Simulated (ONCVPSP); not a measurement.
## Pseudopotential generation for Cu: ONCV, PBE, fully relativistic.

Input for ONCVPSP 4.0.1:

```
# ATOM AND REFERENCE CONFIGURATION
# atsym  z   nc   nv     iexc    psfile
  Cu 29.00    3    3        4      upf
#
#   n    l    f
    1    0    2.00
    2    0    2.00
    2    1    6.00
    3    0    2.00
    3    1    6.00
    3    2    9.00
#
# PSEUDOPOTENTIAL AND OPTIMIZATION
# lmax
    2
#
#   l,   rc,      ep,       ncon, nbas, qcut
    0    0.70    0.00    4    7    7.40
    1    0.90    0.00    4    8   16.80
    2    1.50    0.00    5    9   12.20
#
# LOCAL POTENTIAL
# lloc, lpopt,  rc(5),   dvloc0
    4    3    0.50    4.00
#
# VANDERBILT-KLEINMAN-BYLANDER PROJECTORs
# l, nproj, debl
    0    2    1.30
    1    2    0.60
    2    3    1.10
#
# MODEL CORE CHARGE
# icmod, fcfact, rcfact
    3    3.00    1.05
#
# LOG DERIVATIVE ANALYSIS
# epsh1, epsh2, depsh
   -7.00    5.00    0.04
#
# OUTPUT GRID
# rlmax, drl
    6.00    0.01
#
# TEST CONFIGURATIONS
# ncnf
    4
# nvcnf
#   n    l    f
    4
    3    0    2.00
    3    1    6.00
    3    2   10.00
    4    0    1.00
#
    3
    3    0    2.00
    3    1    6.00
    3    2   10.00
#
    3
    3    0    2.00
    3    1    6.00
    3    2    8.00
#
    3
    3    0    2.00
    3    1    6.00
    3    2    7.00
#
```

Command:

```bash
oncvpspr.x < Cu.dat > Cu.out
```

Output (shortened: citation, most of the input echo, consistency checks and plot data are left out):

```
ONCVPSP  (Optimized Norm-Conservinng Vanderbilt PSeudopotential)
relativistic version 4.0.1

#   n    l    f        energy (Ha)
    1    0    2.00    -3.2613458D+02
    2    0    2.00    -3.9977399D+01
    2    1    6.00    -3.4383131D+01    -3.5136296D+01
    3    0    2.00    -5.1541411D+00
    3    1    6.00    -3.5552987D+00    -3.6509115D+00
    3    2    9.00    -1.0843351D+00    -1.0953624D+00

Reference configufation results
  iterations    24
  all-electron total energy (Ha)   -1.65381824D+03

Begin loop to  construct optimized pseudo wave functions
and semi-local pseudopoentials for all angular momenta

WARNING wellstate: negative energy specified for n= 4 l=  0
WARNING scattering state with energy  0.25000000
WARNING will be used for the first projector

   Wellstate for l =  0  n =  5 kap= -1
     eigenvalue =   0.2500
     asymptotic potential =   0.7500
     half-point radius =  3.0274

Calculating optimized projector #   1

 for l=   0

    Fraction of norm inside rc  0.529287
    Optimizing pswf for qcut=   7.42 a_B^-1,  ecut=  27.49 Ha
    Residual kinetic energy error=  1.97D-01 Ha

    Energy error per electron        Cutoff
         Ha          eV             Ha
         0.01000     0.27211      200.62
         0.00100     0.02721      249.20
         0.00010     0.00272      329.32

Calculating optimized projector #   2

 for l=   0

    Fraction of norm inside rc  0.017211
    Optimizing pswf for qcut=   7.42 a_B^-1,  ecut=  27.49 Ha
    Residual kinetic energy error=  1.48D-02 Ha

    Energy error per electron        Cutoff
         Ha          eV             Ha
         0.01000     0.27211       31.72
         0.00100     0.02721       98.14
         0.00010     0.00272      288.57
         0.00001     0.00027      367.51

WARNING wellstate: negative energy specified for n= 4 l=  1
WARNING scattering state with energy  0.25000000
WARNING will be used for the first projector

   Wellstate for l =  1  n =  5 kap= -2
     eigenvalue =   0.2500
     asymptotic potential =   0.7500
     half-point radius =  4.0167

Calculating optimized projector #   1

 for l=   1

    Fraction of norm inside rc  0.732621
    Optimizing pswf for qcut=  16.79 a_B^-1,  ecut= 140.98 Ha
    Residual kinetic energy error=  4.76D-08 Ha

    Energy error per electron        Cutoff
         Ha          eV             Ha
         0.01000     0.27211       33.97
         0.00100     0.02721       74.82
         0.00010     0.00272       97.19
         0.00001     0.00027      113.34

Calculating optimized projector #   2

 for l=   1

    Fraction of norm inside rc  0.020798
    Optimizing pswf for qcut=  16.79 a_B^-1,  ecut= 140.98 Ha
    Residual kinetic energy error=  6.68D-09 Ha

    Energy error per electron        Cutoff
         Ha          eV             Ha
         0.01000     0.27211       23.52
         0.00100     0.02721       33.96
         0.00010     0.00272       74.33
         0.00001     0.00027       98.88

   Wellstate for l =  1  n =  5 kap=  1
     eigenvalue =  -3.0509

Calculating optimized projector #   1

 for l=   1

    Fraction of norm inside rc  0.744385
    Optimizing pswf for qcut=  16.79 a_B^-1,  ecut= 140.98 Ha
    Residual kinetic energy error=  4.71D-08 Ha

    Energy error per electron        Cutoff
         Ha          eV             Ha
         0.01000     0.27211       34.74
         0.00100     0.02721       73.14
         0.00010     0.00272       96.46
         0.00001     0.00027      112.97

Calculating optimized projector #   2

 for l=   1

    Fraction of norm inside rc  0.020481
    Optimizing pswf for qcut=  16.79 a_B^-1,  ecut= 140.98 Ha
    Residual kinetic energy error=  7.33D-09 Ha

    Energy error per electron        Cutoff
         Ha          eV             Ha
         0.01000     0.27211       24.32
         0.00100     0.02721       34.75
         0.00010     0.00272       72.76
         0.00001     0.00027       98.53

   Wellstate for l =  2  n =  4 kap= -3
     eigenvalue =   0.0157
     asymptotic potential =   0.5157
     half-point radius =  3.1248

   Wellstate for l =  2  n =  5 kap= -3
     eigenvalue =   1.1157
     asymptotic potential =   1.6157
     half-point radius =  3.4691

Calculating optimized projector #   1

 for l=   2

    Fraction of norm inside rc  0.875764
    Optimizing pswf for qcut=  12.21 a_B^-1,  ecut=  74.51 Ha
    Residual kinetic energy error=  5.12D-07 Ha

    Energy error per electron        Cutoff
         Ha          eV             Ha
         0.01000     0.27211       47.50
         0.00100     0.02721       56.16
         0.00010     0.00272       62.88
         0.00001     0.00027       68.19

Calculating optimized projector #   2

 for l=   2

    Fraction of norm inside rc  0.073458
    Optimizing pswf for qcut=  12.21 a_B^-1,  ecut=  74.51 Ha
    Residual kinetic energy error=  5.43D-07 Ha

    Energy error per electron        Cutoff
         Ha          eV             Ha
         0.01000     0.27211       41.63
         0.00100     0.02721       52.43
         0.00010     0.00272       61.01
         0.00001     0.00027       67.49

Calculating optimized projector #   3

 for l=   2

    Fraction of norm inside rc  0.072390
    Optimizing pswf for qcut=  12.21 a_B^-1,  ecut=  74.51 Ha
    Residual kinetic energy error=  1.77D-06 Ha

    Energy error per electron        Cutoff
         Ha          eV             Ha
         0.01000     0.27211       43.79
         0.00100     0.02721       55.05
         0.00010     0.00272       63.52
         0.00001     0.00027       70.09

   Wellstate for l =  2  n =  4 kap=  2
     eigenvalue =   0.0046

   Wellstate for l =  2  n =  5 kap=  2
     eigenvalue =   1.1141

Calculating optimized projector #   1

 for l=   2

    Fraction of norm inside rc  0.878557
    Optimizing pswf for qcut=  12.21 a_B^-1,  ecut=  74.51 Ha
    Residual kinetic energy error=  5.23D-07 Ha

    Energy error per electron        Cutoff
         Ha          eV             Ha
         0.01000     0.27211       47.59
         0.00100     0.02721       56.22
         0.00010     0.00272       62.94
         0.00001     0.00027       68.24

Calculating optimized projector #   2

 for l=   2

    Fraction of norm inside rc  0.072848
    Optimizing pswf for qcut=  12.21 a_B^-1,  ecut=  74.51 Ha
    Residual kinetic energy error=  5.56D-07 Ha

    Energy error per electron        Cutoff
         Ha          eV             Ha
         0.01000     0.27211       41.68
         0.00100     0.02721       52.48
         0.00010     0.00272       61.06
         0.00001     0.00027       67.53

Calculating optimized projector #   3

 for l=   2

    Fraction of norm inside rc  0.072696
    Optimizing pswf for qcut=  12.21 a_B^-1,  ecut=  74.51 Ha
    Residual kinetic energy error=  1.82D-06 Ha

    Energy error per electron        Cutoff
         Ha          eV             Ha
         0.01000     0.27211       43.87
         0.00100     0.02721       55.13
         0.00010     0.00272       63.59
         0.00001     0.00027       70.15

Construct Vanderbilt / Kleinmman-Bylander projectors

B matrix Hermiticity error, ll=  0  kap= -1
   1   2   -6.2075D-04

  Orthonormal projector coefficients  6.1013E+01  2.2208E+01

B matrix Hermiticity error, ll=  1  kap= -2
   1   2   -3.8382D-04

  Orthonormal projector coefficients  1.7533E+01  2.7205E+00

B matrix Hermiticity error, ll=  1  kap=  1
   1   2   -3.9707D-04

  Orthonormal projector coefficients  1.7247E+01  2.7626E+00

B matrix Hermiticity error, ll=  2  kap= -3
   1   2    1.1357D-04
   1   3   -1.9332D-04
   2   3    4.0393D-05

  Orthonormal projector coefficients -4.9781E+00 -4.8864E+00  4.6604E+00

B matrix Hermiticity error, ll=  2  kap=  2
   1   2    1.1466D-04
   1   3   -1.9491D-04
   2   3    4.0340D-05

  Orthonormal projector coefficients -4.9942E+00 -4.9105E+00  4.7516E+00

 Orthonormal scalar projector coefficients, l =  1
  1.7437E+01  2.7354E+00  3.1690E-04  1.8825E-06

 Orthonormal spin-orbit projector coefficients, l =  1
  2.9024E-01 -1.4714E-01  1.9417E-02 -1.3725E-04

 Orthonormal scalar projector coefficients, l =  2
 -4.9845E+00 -4.8960E+00  4.6968E+00  4.6450E-05 -3.6632E-07 -1.0825E-07

 Orthonormal spin-orbit projector coefficients, l =  2
 -4.7574E-02  1.6468E-02  9.5239E-03  1.3800E-03 -1.9949E-04 -3.0453E-05

Model core correction analysis
  based on d2Exc/dn_idn_j

d2excae - all-electron derivatives

   -3.263931D-02   -3.028842D-02   -2.275444D-02
   -3.028848D-02   -2.930407D-02   -2.251674D-02
   -2.275455D-02   -2.251680D-02   -2.161230D-02

d2excps - pseudofunction derivatives with no core correction

   -4.558411D-02   -4.222551D-02   -3.195712D-02
   -4.222571D-02   -4.065322D-02   -3.166439D-02
   -3.195744D-02   -3.166452D-02   -2.943555D-02

rms 2nd derivative error    1.043130E-02

rmatch, rhocmatch    0.3671   58.8525

Teter function model core charge with specified parameters

d2excps - pseudofunction derivatives with core correction

   -4.280003D-02   -4.102674D-02   -3.197913D-02
   -4.102677D-02   -4.007106D-02   -3.167547D-02
   -3.197932D-02   -3.167562D-02   -2.939233D-02

rms 2nd derivative error    9.708400E-03

Pseudoatom total energy -190.804677

Diagnostic tests using Vanderbilt-Kleinman-Bylander pseudopotentials
  relativistic with J = L +/- 1/2 projectors

   l  kap   rcore       rmatch      e in        delta e    norm test   slope test

   0  -1   0.7004704   0.7217382  -5.1541411  -0.0001769   1.0002493   1.0003551
   0  -1   0.7004704   0.7217382   0.2500000   0.0000065   1.0007288   1.0007288

   1  -2   0.9005441   0.9278866  -3.5552987  -0.0000585   1.0002068   1.0002776
   1   1   0.9005441   0.9278866  -3.6509115   0.0000031   1.0002209   1.0002357
   1  -2   0.9005441   0.9278866   0.2500000   0.0000563   1.0005280   1.0005280
   1   1   0.9005441   0.9278866   0.2453171   0.0000627   1.0005354   1.0005354

   2  -3   1.5063689   1.5521055  -1.0843351  -0.0000046   1.0001426   1.0001691
   2   2   1.5063689   1.5521055  -1.0953624   0.0000004   1.0001540   1.0001487
   2  -3   1.5063689   1.5521055   0.0156649   0.0000062   1.0002492   1.0002492
   2   2   1.5063689   1.5521055   0.0141011   0.0000086   1.0002472   1.0002472
   2  -3   1.5063689   1.5521055   1.1156649   0.0000384   1.0002284   1.0002284
   2   2   1.5063689   1.5521055   1.1142674   0.0000444   1.0002274   1.0002274

Diagnostic tests using Vanderbilt-Kleinman-Bylander pseudopotentials
  relativistic with scalar and spin-orbit non-local projectors

   l  kap   rcore       rmatch      e in        delta e    norm test   slope test

   0  -1   0.7004704   0.7217382  -5.1541411  -0.0001769   1.0002493   1.0003551
   0  -1   0.7004704   0.7217382   0.2500000   0.0000065   1.0007288   1.0007288

   1  -2   0.9005441   0.9278866  -3.5552987  -0.0001355   1.0002079   1.0002505
   1   1   0.9005441   0.9278866  -3.6509115  -0.0000754   1.0002221   1.0002097
   1  -2   0.9005441   0.9278866   0.2500000  -0.0000101   1.0005209   1.0005209
   1   1   0.9005441   0.9278866   0.2453171  -0.0000000   1.0005279   1.0005279

   2  -3   1.5063689   1.5521055  -1.0843351  -0.0000185   1.0001505   1.0001640
   2   2   1.5063689   1.5521055  -1.0953624  -0.0000218   1.0001607   1.0001350
   2  -3   1.5063689   1.5521055   0.0156649  -0.0000121   1.0002453   1.0002453
   2   2   1.5063689   1.5521055   0.0141011  -0.0000102   1.0002411   1.0002411
   2  -3   1.5063689   1.5521055   1.1156649   0.0000306   1.0002243   1.0002243
   2   2   1.5063689   1.5521055   1.1142674   0.0000355   1.0002249   1.0002249

Ghost test for J = L + 1/2

 Testing for bound ghosts
   n   l    E NL Schr. Eq   E Basis Diag.   E Cutoff

   1   0       -5.154318       -5.148133    381.79

   2   1       -3.555357       -3.554310    373.22

   3   2       -1.084340       -1.083984    244.53

 Testing for highly-localized positive-energy ghosts
       l    <radius>/rc     E Basis Diag.   E Cutoff

Ghost test for J = L - 1/2

 Testing for bound ghosts
   n   l    E NL Schr. Eq   E Basis Diag.   E Cutoff

   1   0       -5.154318       -5.148133    381.79

   2   1       -3.650908       -3.650011    373.22

   3   2       -1.095362       -1.095027    244.53

 Testing for highly-localized positive-energy ghosts
       l    <radius>/rc     E Basis Diag.   E Cutoff

Test configuration 0

   n   l kap    f        eae           eps        diff
   1   0  -1  2.0000 -326.13458332
   2   0  -1  2.0000  -39.97739873
   2   1  -2  4.0000  -34.38313064
   2   1   1  2.0000  -35.13629560
   3   0  -1  2.0000   -5.15414111   -5.15431805   -1.77E-04
   3   1  -2  4.0000   -3.55529871   -3.55535717   -5.85E-05
   3   1   1  2.0000   -3.65091150   -3.65090837    3.13E-06
   3   2  -3  5.4000   -1.08433512   -1.08433975   -4.63E-06
   3   2   2  3.6000   -1.09536238   -1.09536193    4.50E-07

    Total energies and differences
      AE_ref= -1.65381824E+03  AE_tst= -1.65381824E+03  dif=  0.00E+00
      PS_ref= -1.90804677E+02  PS_tst= -1.90804677E+02  dif=  3.13E-13
      PSP excitation error= -3.13E-13

Test configuration 1

   n   l kap    f        eae           eps        diff
   1   0  -1  2.0000 -325.19160415
   2   0  -1  2.0000  -39.03178581
   2   1  -2  4.0000  -33.43807701
   2   1   1  2.0000  -34.19129961
   3   0  -1  2.0000   -4.21414598   -4.21432799   -1.82E-04
   3   1  -2  4.0000   -2.61949127   -2.61945000    4.13E-05
   3   1   1  2.0000   -2.71432327   -2.71425183    7.14E-05
   3   2  -3  6.0000   -0.18126036   -0.18146104   -2.01E-04
   3   2   2  4.0000   -0.19118204   -0.19138949   -2.07E-04
   4   0  -1  1.0000   -0.16941213   -0.16925303    1.59E-04

    Total energies and differences
      AE_ref= -1.65381824E+03  AE_tst= -1.65490175E+03  dif= -1.08E+00
      PS_ref= -1.90804677E+02  PS_tst= -1.91888189E+02  dif= -1.08E+00
      PSP excitation error= -3.34E-06

Test configuration 2

   n   l kap    f        eae           eps        diff
   1   0  -1  2.0000 -325.50908220
   2   0  -1  2.0000  -39.33946007
   2   1  -2  4.0000  -33.74655174
   2   1   1  2.0000  -34.49987238
   3   0  -1  2.0000   -4.53081605   -4.53043668    3.79E-04
   3   1  -2  4.0000   -2.93744643   -2.93668099    7.65E-04
   3   1   1  2.0000   -3.03195818   -3.03122058    7.38E-04
   3   2  -3  6.0000   -0.49794900   -0.49833791   -3.89E-04
   3   2   2  4.0000   -0.50798003   -0.50839963   -4.20E-04

    Total energies and differences
      AE_ref= -1.65381824E+03  AE_tst= -1.65460222E+03  dif= -7.84E-01
      PS_ref= -1.90804677E+02  PS_tst= -1.91589066E+02  dif= -7.84E-01
      PSP excitation error=  4.08E-04

Test configuration 3

   n   l kap    f        eae           eps        diff
   1   0  -1  2.0000 -326.90592170
   2   0  -1  2.0000  -40.76905492
   2   1  -2  4.0000  -35.17293286
   2   1   1  2.0000  -35.92589168
   3   0  -1  2.0000   -5.90384488   -5.90287613    9.69E-04
   3   1  -2  4.0000   -4.29636835   -4.29575250    6.16E-04
   3   1   1  2.0000   -4.39391203   -4.39304893    8.63E-04
   3   2  -3  4.8000   -1.79249483   -1.78767419    4.82E-03
   3   2   2  3.2000   -1.80458274   -1.79965789    4.92E-03

    Total energies and differences
      AE_ref= -1.65381824E+03  AE_tst= -1.65238430E+03  dif=  1.43E+00
      PS_ref= -1.90804677E+02  PS_tst= -1.89372630E+02  dif=  1.43E+00
      PSP excitation error=  1.89E-03

Test configuration 4

   n   l kap    f        eae           eps        diff
   1   0  -1  2.0000 -327.80288505
   2   0  -1  2.0000  -41.69267542
   2   1  -2  4.0000  -36.09452450
   2   1   1  2.0000  -36.84726574
   3   0  -1  2.0000   -6.75279919   -6.74616041    6.64E-03
   3   1  -2  4.0000   -5.13451448   -5.12890846    5.61E-03
   3   1   1  2.0000   -5.23473829   -5.22857609    6.16E-03
   3   2  -3  4.2000   -2.60133548   -2.58317518    1.82E-02
   3   2   2  2.8000   -2.61454256   -2.59610093    1.84E-02

    Total energies and differences
      AE_ref= -1.65381824E+03  AE_tst= -1.65019010E+03  dif=  3.63E+00
      PS_ref= -1.90804677E+02  PS_tst= -1.87189110E+02  dif=  3.62E+00
      PSP excitation error=  1.26E-02
```

The run took about 7.3 s on one core of a shared server CPU.
